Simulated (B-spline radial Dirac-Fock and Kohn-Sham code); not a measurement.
Calculated with a radial B-spline solver, using relativistic Hartree-Fock (Dirac-Fock) wave functions, averaged over the configuration.

Question: This computed X-ray form factor belongs to an atom or ion in its tabulated ground configuration. Which?

```tsv
sin θ/λ (Å⁻¹)	f₀
0.05	33.986
0.3	33.491
0.6	32.047
0.7	31.393
0.8	30.671
1	29.065
1.1	28.204
1.2	27.320
2.5	16.989
```

Answer: No⁶⁸⁺, with 34 electrons in [Ar] 3d10 4s2 4p4. f₀ tends to the number of electrons as s goes to zero, which the first rows give only roughly, and the rate of fall reflects the nuclear charge, 102.

Question: This computed X-ray form factor belongs to an atom or ion in its tabulated ground configuration. Which?

```
sin θ/λ (Å⁻¹)      f₀
         0.15  14.982
          0.2  14.968
         0.35  14.903
          0.7  14.621
          0.8  14.508
          0.9  14.383
          1.1  14.095
          1.2  13.935
            5   6.995
```

Answer: Md⁸⁶⁺, with 15 electrons in [Ne] 3s2 3p3. f₀ tends to the number of electrons as s goes to zero, which the first rows give only roughly, and the rate of fall reflects the nuclear charge, 101.

Question: This computed X-ray form factor belongs to an atom or ion in its tabulated ground configuration. Which?

```csv
sin θ/λ (Å⁻¹),f₀
0.11,75.195
0.15,74.515
0.18,73.880
0.25,72.011
0.29,70.727
0.34,68.935
1.28,34.301
1.79,25.006
2.94,14.530
```

Answer: Db²⁹⁺, with 76 electrons in [Xe] 4f14 5d8. f₀ tends to the number of electrons as s goes to zero, which the first rows give only roughly, and the rate of fall reflects the nuclear charge, 105.

Question: This computed X-ray form factor belongs to an atom or ion in its tabulated ground configuration. Which?

```
sin θ/λ (Å⁻¹)      f₀
         0.04  62.313
         0.07  61.034
         0.13  57.411
         0.27  47.876
          0.9  22.937
         1.45  15.650
         2.34   9.479
         2.97   6.702
         4.78   4.091
```

Answer: Gd⁺, with 63 electrons in [Xe] 4f7 5d1 6s1. f₀ tends to the number of electrons as s goes to zero, which the first rows give only roughly, and the rate of fall reflects the nuclear charge, 64.

Question: This computed X-ray form factor belongs to an atom or ion in its tabulated ground configuration. Which?

| sin θ/λ (Å⁻¹) | f₀ |
| --- | --- |
| 0.05 | 51.837 |
| 0.3 | 46.644 |
| 0.4 | 43.108 |
| 0.45 | 41.191 |
| 1.4 | 17.255 |
| 1.6 | 15.590 |
| 3 | 7.603 |
| 4 | 5.266 |
| 6 | 3.486 |

Answer: Tm¹⁷⁺, with 52 electrons in [Kr] 4d10 4f6. f₀ tends to the number of electrons as s goes to zero, which the first rows give only roughly, and the rate of fall reflects the nuclear charge, 69.
